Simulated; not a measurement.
The numbers below are computed, except where a source is named.
All-electron atom: Am12+ in [Hg] 5f1 6p2. Code: a radial shooting solver on a logarithmic mesh with Libxc functionals. Model: scalar-relativistic Kohn-Sham, PBEsol, spin-polarised, spherical densities, point nucleus; open shells are filled with parallel spins first (spin-orbit coupling, left out, can overturn this in heavy ions).

Radial electron density D(r) = 4 pi r^2 rho(r):

```
   r/bohr * D(r) (the largest magnitude, 188, reaches the edge; | marks zero)
0.0009349 |      *
 0.001247 |         *
 0.001663 |             *
   0.0022 |                  *
 0.002935 |                        *
 0.003914 |                              *
 0.005179 |                                    *
 0.006908 |                                       *
 0.009213 |                                       *
  0.01229 |                                     *
  0.01626 |                                  *
  0.02169 |                                      *
  0.02892 |                                               *
  0.03827 |                                                      *
  0.05104 |                                                  *
  0.06808 |                                           *
  0.09007 |                                               *
   0.1201 |                                                    *
   0.1602 |                                       *
    0.212 |                                 *
   0.2828 |                                      *
   0.3771 |                          *
    0.499 |             *
   0.6656 |           *
   0.8877 |      *
    1.175 |  *
    1.567 |*
    2.089 *
    2.765 *
    3.687 *
```

D(r) has 4 maxima, at r = 0.00798, 0.0405, 0.114, 0.278 bohr, and minima at 0.0164, 0.0714, 0.199 bohr, inside which lie 1.83, 10.82, 30.13 electrons.

The run behind this took 0.43 s (wall time) on one thread (processor not recorded).
